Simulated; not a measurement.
The americium ion Am+, 94 electrons, occupied as [Rn] 5f7 7s1. Calculated with a radial shooting solver on a logarithmic mesh with Libxc functionals: scalar-relativistic Kohn-Sham, PBE, spin-unpolarised, spherical densities, point nucleus.

Radial electron density D(r) = 4 pi r^2 rho(r):

| r (bohr) | D(r) (e/bohr) |
|---|---|
| 0.0007287 | 17.75 |
| 0.0008551 | 21.80 |
| 0.001003 | 26.66 |
| 0.001168 | 32.13 |
| 0.001371 | 38.88 |
| 0.001609 | 46.72 |
| 0.001888 | 55.69 |
| 0.002216 | 65.76 |
| 0.0026 | 76.80 |
| 0.003051 | 88.53 |
| 0.00358 | 100.5 |
| 0.004202 | 112.2 |
| 0.004891 | 122.2 |
| 0.00574 | 130.9 |
| 0.006736 | 136.6 |
| 0.007905 | 138.8 |
| 0.009276 | 137.3 |
| 0.01089 | 132.7 |
| 0.01277 | 126.7 |
| 0.01499 | 122.0 |
| 0.01759 | 121.8 |
| 0.02048 | 128.0 |
| 0.02403 | 141.9 |
| 0.0282 | 160.8 |
| 0.0331 | 178.7 |
| 0.03884 | 188.2 |
| 0.04558 | 184.7 |
| 0.05349 | 170.1 |
| 0.06277 | 154.3 |
| 0.07366 | 149.5 |
| 0.08575 | 159.7 |
| 0.1006 | 176.8 |
| 0.1181 | 181.9 |
| 0.1386 | 163.8 |
| 0.1626 | 133.2 |
| 0.1908 | 114.4 |
| 0.224 | 119.2 |
| 0.2628 | 132.1 |
| 0.3084 | 127.7 |
| 0.3591 | 102.0 |
| 0.4214 | 69.35 |
| 0.4945 | 49.75 |
| 0.5803 | 44.32 |
| 0.6809 | 41.82 |
| 0.7991 | 35.14 |
| 0.9377 | 26.25 |
| 1.1 | 19.17 |
| 1.291 | 14.62 |
| 1.503 | 11.30 |
| 1.764 | 7.956 |
| 2.07 | 4.937 |
| 2.43 | 2.726 |
| 2.851 | 1.426 |
| 3.346 | 0.7700 |
| 3.926 | 0.4379 |
| 4.608 | 0.2399 |
| 5.407 | 0.1135 |
| 6.295 | 0.04523 |
| 7.387 | 0.01292 |
| 8.669 | 0.002600 |
| 10.17 | 0.0003505 |

D(r) has 4 maxima, at r = 0.00803, 0.0404, 0.113, 0.278 bohr, and minima at 0.0164, 0.0713, 0.199 bohr, inside which lie 1.83, 10.80, 30.13 electrons.

Cost: the calculation behind this took 0.31 s (wall time) on one thread (processor not recorded).
